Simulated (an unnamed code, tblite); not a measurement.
Spin states of RuCp(C5H4SiH3) (C₁₀H₁₂RuSi), formally d⁶, each relaxed with r2SCAN-D4/def2-SVP in the unnamed code. Electronic energies in the gas phase.

In the def2 sets Ru takes a core potential; there is no spin–orbit coupling. The xTB rows come from tblite. Correlated methods freeze 15 core orbitals; core or outer-core shells of Ru are correlated, in sets that lack core-valence functions. The rows differ in basis, and correlated rows in double-zeta sets carry the largest basis error. In CCSD on the charge 0 triplet the largest single amplitude is 0.15, so its Hartree–Fock determinant may place the open shell otherwise than the density functionals do. Single mean-field runs in def2-TZVP are fitted with def2-universal-jkfit.

Singlet geometry:

| atom | x (Å) | y (Å) | z (Å) |
| --- | --- | --- | --- |
| Ru1 | 0.123 | 0.011 | 0.501 |
| C2 | 0.365 | -1.424 | 2.119 |
| C3 | 0.188 | -2.132 | 0.882 |
| C4 | -1.101 | -1.783 | 0.353 |
| C5 | -1.721 | -0.860 | 1.263 |
| C6 | -0.814 | -0.638 | 2.354 |
| H7 | 1.238 | -1.482 | 2.771 |
| H8 | 0.901 | -2.821 | 0.428 |
| H9 | -1.538 | -2.162 | -0.572 |
| H10 | -2.711 | -0.415 | 1.149 |
| H11 | -0.994 | 0.005 | 3.217 |
| C12 | 0.342 | 0.982 | -1.430 |
| Si13 | -0.492 | 0.264 | -2.933 |
| C14 | -0.235 | 1.909 | -0.482 |
| C15 | 0.697 | 2.112 | 0.589 |
| C16 | 1.859 | 1.316 | 0.322 |
| C17 | 1.645 | 0.621 | -0.915 |
| H18 | 0.021 | -1.119 | -3.175 |
| H19 | -0.236 | 1.070 | -4.170 |
| H20 | -1.970 | 0.217 | -2.713 |
| H21 | -1.216 | 2.379 | -0.567 |
| H22 | 0.549 | 2.762 | 1.453 |
| H23 | 2.752 | 1.253 | 0.945 |
| H24 | 2.349 | -0.063 | -1.389 |

Triplet geometry:

Cartesian coordinates in Å:
```
Ru -0.1397 -0.2282 0.8460
C -1.3520 1.2044 2.0804
C -1.5841 1.5457 0.7074
C -0.3766 2.0743 0.1567
C 0.6433 1.9021 1.1406
C 0.0387 1.4256 2.3515
H -2.1058 0.8546 2.7862
H -2.5469 1.4879 0.1982
H -0.2279 2.3990 -0.8733
H 1.6951 2.1660 1.0236
H 0.5479 1.2830 3.3048
C 0.4565 -1.0850 -1.3677
Si 0.6158 -0.0713 -2.9131
C 1.4615 -1.3015 -0.3566
C 0.9458 -2.1559 0.6708
C -0.4431 -2.3795 0.3798
C -0.7475 -1.6564 -0.8180
H -0.6921 0.5835 -3.2330
H 1.0097 -0.8883 -4.1081
H 1.6644 0.9820 -2.7306
H 2.4940 -0.9499 -0.4074
H 1.5160 -2.5692 1.5032
H -1.1408 -2.9951 0.9481
H -1.7320 -1.6276 -1.2894
```

Only these spin states were relaxed. A quintet, which d6 allows, wasn't run and may lie lower.

Second-order perturbation terms are unreliable where d shells bring near-degenerate states, and here MP2/def2-TZVP lies more than 0.4 eV from the median of the functionals without such a term.

| level | triplet − singlet (kJ/mol) | lowest of these | remarks |
| --- | --- | --- | --- |
| GFN1-xTB | 186.0 | singlet | – |
| GFN2-xTB | 155.8 | singlet | – |
| r2SCAN-D4/def2-TZVP | 247.7 | singlet | – |
| MP2/def2-TZVP | 363.6 | singlet | test for broken spin undecided (singlet) |

(1) Estimate the rows for HF/def2-TZVP, PBE-D4/def2-TZVP, PBE0-D4/def2-TZVP, CCSD/def2-SVP.

(2) How do the metal–ligand distances follow the spin state?

## Answers

(1) 
| level | triplet − singlet (kJ/mol) | lowest of these | remarks |
| --- | --- | --- | --- |
| HF/def2-TZVP | 134.2 | singlet | test for broken spin undecided (singlet) |
| PBE-D4/def2-TZVP | 256.6 | singlet | – |
| PBE0-D4/def2-TZVP | 252.8 | singlet | – |
| CCSD/def2-SVP | 246.3 | singlet | test for broken spin undecided (singlet) |

The xTB methods have no spin-polarisation term.

(2) 
| state | donor atoms | mean metal–ligand distance (Å) | range (Å) | Mulliken spin on the metal (PBE0) |
| --- | --- | --- | --- | --- |
| singlet | 10 | 2.175 | 2.17–2.18 | 0 |
| triplet | 10 | 2.292 | 2.22–2.45 | 1.57 |

⟨S²⟩ at PBE0-D4/def2-TZVP: singlet 0.00 (pure 0.00), triplet 2.02 (pure 2.00).

Cost: timed runs behind this (inputs of 24 atoms) on AMD EPYC 7R13, plus one NVIDIA H100 GPU for 12 of the runs. For example: PBE-D4/def2-TZVP single point in the unnamed code (2 runs), 6 to 13 s each on one NVIDIA H100 GPU, with 2 threads; r2SCAN-D4/def2-TZVP single point in the unnamed code (2 runs), 10 to 11 s each on one NVIDIA H100 GPU, with 2 threads; MP2/def2-TZVP single point in the unnamed code (2 runs), 7.5 to 13 s each on one NVIDIA H100 GPU, with 2 threads; PBE0-D4/def2-TZVP single point in the unnamed code (2 runs), 7 to 14 s each on one NVIDIA H100 GPU, with 2 threads; r2SCAN-D4/def2-SVP relaxation in the unnamed code (2 runs), 51 to 53 s each on one NVIDIA H100 GPU, with 2 threads. Each time covers all that its run computed. The hosts and some GPUs were shared with other jobs. The unnamed code was a development build.
